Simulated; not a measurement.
Species: H₃Ga, SMILES `[GaH3]` (charge 0, multiplicity 1), formula H₃Ga.

Q: How many basis functions does the program with frozen-core CCSD(T)/cc-pVTZ // TPSSh-D3(BJ)/def2-TZVP use, how many core orbitals are frozen, and how many electrons are correlated?

A: 85 basis functions and 9 frozen orbitals, which leaves 16 correlated electrons (filled d shells below the valence shell are correlated). Core time is of the order of seconds.
